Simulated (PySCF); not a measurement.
PySCF input (MN15/def2-TZVPD):

```python
from pyscf import gto, scf, dft

mol = gto.M(
    atom='''
    K    -0.00000000   -0.00000000   -2.51529452
    K     0.00000000    0.00000000    2.51529452
    ''',
    basis='def2-tzvpd',
    charge=1,
    spin=1,
    symmetry='D2h',
    verbose=4,
)

mf = dft.UKS(mol, xc='mn15').density_fit(auxbasis='def2-universal-jkfit')
mf.grids.level = 4
mf.conv_tol = 1e-9
mf.max_cycle = 100
mf.max_memory = 1500
mf.kernel()
if not mf.converged:
    mf = mf.newton()
    mf.kernel(mf.make_rdm1())
mf.analyze()
```

End of the output. The SCF settled on the excited ²Σu⁺ state of K₂⁺, with the unpaired electron in the antibonding 4s σu orbital (B1u). The energy and orbitals below belong to that state, not to the ²Σg⁺ (Ag) ground state:

```
Extra cycle  E= -1199.48100905515  delta_E= -6.82e-13  |g|= 2.03e-07  |ddm|= 7.92e-06
converged SCF energy = -1199.48100905515  <S^2> = 0.75070052  2S+1 = 2.0007004
**** SCF Summaries ****
Total Energy =                       -1199.481009055148206
Nuclear Repulsion Energy =              37.974275303180008
One-electron Energy =                -1718.385860700973353
Two-electron Energy =                  480.930576342645054
Two-electron Coulomb Energy =          547.551502720169083
DFT Exchange-Correlation Energy =      -66.620926377524043
HOMO-LUMO gap [eV] =                     0.382946444636893
Wave-function symmetry = B1u
alpha occupancy for each irrep:     Ag  B1g  B2g  B3g   Au  B1u  B2u  B3u
                                     5    0    2    2    0    6    2    2
beta  occupancy for each irrep:     Ag  B1g  B2g  B3g   Au  B1u  B2u  B3u
                                     5    0    2    2    0    5    2    2
**** MO energy ****
alpha MO #1 (B1u #1), energy= -128.598231565783 occ= 1
alpha MO #2 (Ag #1), energy= -128.598228712869 occ= 1
alpha MO #3 (B1u #2), energy= -12.9775981946659 occ= 1
alpha MO #4 (Ag #2), energy= -12.9775417569568 occ= 1
alpha MO #5 (B1u #3), energy= -10.6438653096456 occ= 1
alpha MO #6 (Ag #3), energy= -10.6438608915017 occ= 1
alpha MO #7 (B2g #1), energy= -10.6437253333236 occ= 1
alpha MO #8 (B3g #1), energy= -10.6437253333236 occ= 1
alpha MO #9 (B2u #1), energy= -10.643722890006 occ= 1
alpha MO #10 (B3u #1), energy= -10.643722890006 occ= 1
alpha MO #11 (B1u #4), energy= -1.57180934193945 occ= 1
alpha MO #12 (Ag #4), energy= -1.57180644010664 occ= 1
alpha MO #13 (Ag #5), energy= -0.96402105211533 occ= 1
alpha MO #14 (B1u #5), energy= -0.96380302201124 occ= 1
alpha MO #15 (B2g #2), energy= -0.962651156379986 occ= 1
alpha MO #16 (B3g #2), energy= -0.962651156379985 occ= 1
alpha MO #17 (B2u #2), energy= -0.96261984409723 occ= 1
alpha MO #18 (B3u #2), energy= -0.962619844097231 occ= 1
alpha MO #19 (B1u #6), energy= -0.211084424665561 occ= 1
alpha MO #20 (Ag #6), energy= -0.197011402278703 occ= 0
alpha MO #21 (B2u #3), energy= -0.115147115073692 occ= 0
alpha MO #22 (B3u #3), energy= -0.115147115073692 occ= 0
alpha MO #23 (Ag #7), energy= -0.105121957836484 occ= 0
alpha MO #24 (B2g #3), energy= -0.0940977120350837 occ= 0
alpha MO #25 (B3g #3), energy= -0.0940977120350825 occ= 0
alpha MO #26 (B1u #7), energy= -0.0661190625655705 occ= 0
alpha MO #27 (Ag #8), energy= -0.0535336402840776 occ= 0
alpha MO #28 (B2u #4), energy= -0.0393963563418238 occ= 0
alpha MO #29 (B3u #4), energy= -0.039396356341824 occ= 0
alpha MO #30 (Ag #9), energy= -0.0346681406010416 occ= 0
alpha MO #31 (B1g #1), energy= -0.0346640510719974 occ= 0
alpha MO #32 (Ag #10), energy= -0.0211720105271944 occ= 0
alpha MO #33 (B1u #8), energy= -0.0202930471725056 occ= 0
alpha MO #34 (Au #1), energy= -0.0202892308830126 occ= 0
alpha MO #35 (B1u #9), energy= -0.0189519620405665 occ= 0
alpha MO #36 (B2g #4), energy= -0.0069449895399436 occ= 0
alpha MO #37 (B3g #4), energy= -0.00694498953994427 occ= 0
alpha MO #38 (B2u #5), energy= -0.00665588449423593 occ= 0
alpha MO #39 (B3u #5), energy= -0.00665588449423771 occ= 0
alpha MO #40 (B1u #10), energy= 0.010964450415238 occ= 0
alpha MO #41 (B2g #5), energy= 0.0173435779395439 occ= 0
alpha MO #42 (B3g #5), energy= 0.0173435779395437 occ= 0
alpha MO #43 (Ag #11), energy= 0.0174803271534354 occ= 0
alpha MO #44 (B1u #11), energy= 0.062758958784915 occ= 0
alpha MO #45 (B1g #2), energy= 0.160403898933813 occ= 0
alpha MO #46 (Ag #12), energy= 0.160413530980337 occ= 0
alpha MO #47 (B2u #6), energy= 0.171660081906404 occ= 0
alpha MO #48 (B3u #6), energy= 0.171660081906405 occ= 0
alpha MO #49 (Au #2), energy= 0.174538168383853 occ= 0
alpha MO #50 (B1u #12), energy= 0.174549241203147 occ= 0
alpha MO #51 (B2g #6), energy= 0.200592938989075 occ= 0
alpha MO #52 (B3g #6), energy= 0.200592938989074 occ= 0
alpha MO #53 (Ag #13), energy= 0.216439785477427 occ= 0
alpha MO #54 (B1u #13), energy= 0.219456045741829 occ= 0
alpha MO #55 (B2u #7), energy= 0.532308977756537 occ= 0
alpha MO #56 (B3u #7), energy= 0.532308977756534 occ= 0
alpha MO #57 (B2g #7), energy= 0.547218280780379 occ= 0
alpha MO #58 (B3g #7), energy= 0.54721828078038 occ= 0
alpha MO #59 (Ag #14), energy= 0.559462821724677 occ= 0
alpha MO #60 (B1u #14), energy= 0.573705312756492 occ= 0
alpha MO #61 (Ag #15), energy= 0.811484793525485 occ= 0
alpha MO #62 (B1u #15), energy= 0.904401998660319 occ= 0
alpha MO #63 (B1g #3), energy= 1.00833321912 occ= 0
alpha MO #64 (Ag #16), energy= 1.00833495651047 occ= 0
alpha MO #65 (Au #3), energy= 1.01604132851993 occ= 0
alpha MO #66 (B1u #16), energy= 1.01604361613695 occ= 0
alpha MO #67 (B2u #8), energy= 1.01673968890651 occ= 0
alpha MO #68 (B3u #8), energy= 1.01673968890652 occ= 0
alpha MO #69 (B2g #8), energy= 1.02602784914086 occ= 0
alpha MO #70 (B3g #8), energy= 1.02602784914085 occ= 0
alpha MO #71 (B1u #17), energy= 1.02891392333774 occ= 0
alpha MO #72 (Ag #17), energy= 1.04971703607268 occ= 0
beta  MO #1 (B1u #1), energy= -128.598080078128 occ= 1
beta  MO #2 (Ag #1), energy= -128.598077223986 occ= 1
beta  MO #3 (B1u #2), energy= -12.9777049941251 occ= 1
beta  MO #4 (Ag #2), energy= -12.9776483994409 occ= 1
beta  MO #5 (B1u #3), energy= -10.6440614833404 occ= 1
beta  MO #6 (Ag #3), energy= -10.6440572794049 occ= 1
beta  MO #7 (B2g #1), energy= -10.6439996881506 occ= 1
beta  MO #8 (B3g #1), energy= -10.6439996881506 occ= 1
beta  MO #9 (B2u #1), energy= -10.6439973001742 occ= 1
beta  MO #10 (B3u #1), energy= -10.6439973001742 occ= 1
beta  MO #11 (Ag #4), energy= -1.56929759186344 occ= 1
beta  MO #12 (B1u #4), energy= -1.56929723022946 occ= 1
beta  MO #13 (Ag #5), energy= -0.96249537724768 occ= 1
beta  MO #14 (B1u #5), energy= -0.962270230073595 occ= 1
beta  MO #15 (B2u #2), energy= -0.960379254438746 occ= 1
beta  MO #16 (B3u #2), energy= -0.960379254438746 occ= 1
beta  MO #17 (B2g #2), energy= -0.960363354782976 occ= 1
beta  MO #18 (B3g #2), energy= -0.960363354782977 occ= 1
beta  MO #19 (Ag #6), energy= -0.135452794719856 occ= 0
beta  MO #20 (B1u #6), energy= -0.0886961861017672 occ= 0
beta  MO #21 (B2u #3), energy= -0.0678812314501811 occ= 0
beta  MO #22 (B3u #3), energy= -0.0678812314501818 occ= 0
beta  MO #23 (Ag #7), energy= -0.0499719298084529 occ= 0
beta  MO #24 (Ag #8), energy= -0.0408366454754123 occ= 0
beta  MO #25 (B2g #3), energy= -0.0343095446566608 occ= 0
beta  MO #26 (B3g #3), energy= -0.0343095446566608 occ= 0
beta  MO #27 (B1u #7), energy= -0.0303341411019629 occ= 0
beta  MO #28 (B2u #4), energy= -0.0194805325525615 occ= 0
beta  MO #29 (B3u #4), energy= -0.0194805325525627 occ= 0
beta  MO #30 (Ag #9), energy= -0.0158438791255358 occ= 0
[...]
```
